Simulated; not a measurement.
Reactions of CH₆AlFOSi, SMILES `[CH3][Al]([OH])[SiH2]F`.

Calculated with an electronic-structure code (gas phase, PBE0-D4/def2-TZVP geometries, no zero-point term in ΔE). CBS: MP2 limit from def2 TZ/QZ plus the TZ coupled-cluster correction, frozen cores. This one scheme is used for every species. Functionals use def2-TZVPP. B3LYP here is the variant with VWN-RPA as its local correlation; programs differ in this. For Ga, Se outer-core shells are correlated without core-valence functions, which leaves a few kJ/mol of doubt a bond. Scalar relativity is left out up to krypton. One conformer a species, not always the lowest. Close contacts that the SMILES don't draw, and that count in the energies: Ga···O 2.10 Å in `[CH3][Al]([OH])[Se][GaH2]`.

| reaction | B3LYP-D4 (kcal/mol) | PBE-D4 (kcal/mol) | MP2/CBS(def2) (kcal/mol) | r2SCAN-D4 (kcal/mol) | CCSD(T)/CBS(def2) (kcal/mol) |
| --- | --- | --- | --- | --- | --- |
| `[CH3][Al]([OH])[SiH2]F` → `F[CH2][AlH][O][SiH3]` | 30.4 | 35.1 | 34.2 | 33.2 | 33.2 |
| `[CH3][Al]([OH])[SiH2]F` + `[GaH2][SeH]` → `[CH3][Al]([OH])[Se][GaH2]` + `F[SiH3]` | -36.9 | -34.3 | -44.3 | -39.6 | -40.8 |
| `[CH3][Al]([OH])[SiH2]F` + H₂ → `[CH3][Al]([OH])[SiH3]` + H–F | 23.7 | 21.1 | 23.6 | 23.7 | 22.3 |
| `[CH3][Al]([OH])[SiH2]F` + H₂S → `[CH3][Al]([OH])[SH]` + `F[SiH3]` | -29.0 | -26.1 | -33.1 | -30.0 | -30.3 |
| `[CH3][Al]([OH])[SiH2]F` + CH₄ → `C[SiH2][Al]([CH3])[OH]` + H–F | 32.7 | 29.0 | 30.5 | 31.9 | 30.6 |
| `[CH3][Al]([OH])[SiH2]F` + H₂O → `[CH3][Al]([OH])[SiH2]O` + H–F | 12.0 | 11.0 | 11.2 | 11.8 | 11.5 |
| `[CH3][Al]([OH])[SiH2]F` + HCl → `F[SiH2]Cl` + `[CH3][AlH][OH]` | -25.7 | -22.4 | -29.3 | -26.4 | -26.5 |
| `[CH3][Al]([OH])[SiH2]F` → `O[SiH]([AlH2])CF` | 72.8 | 70.6 | 78.6 | 74.3 | 75.2 |
| `[CH3][Al]([OH])[SiH2]F` + `O[SiH](O)O` → `O[SiH](O)O[SiH2]F` + `[CH3][AlH][OH]` | -32.2 | -25.6 | -34.6 | -31.3 | -32.6 |
| `[CH3][Al]([OH])[SiH2]F` + NH₃ → `[CH3][Al]([NH2])[SiH2]F` + H₂O | 11.1 | 10.5 | 10.4 | 11.3 | 10.3 |

Largest T1 diagnostic: 0.013, for `[CH3][Al]([OH])[SiH3]`.

Wall times of runs on species here (2 to 14 atoms): PBE-D4/def2-TZVPP single point (22 runs), 0.1 to 9 s each on 2 to 4 threads, plus one NVIDIA H100 GPU for one of the runs; PBE0-D4/def2-TZVP vibrational analysis (18 runs), 0.15 s to 4.7 min each on 2 to 4 threads, plus one NVIDIA H100 GPU for one of the runs. They ran on various AMD EPYC, Arm Neoverse and Intel Xeon processors (where recorded). Some hosts and some GPUs were shared with other jobs. The program was a development build.
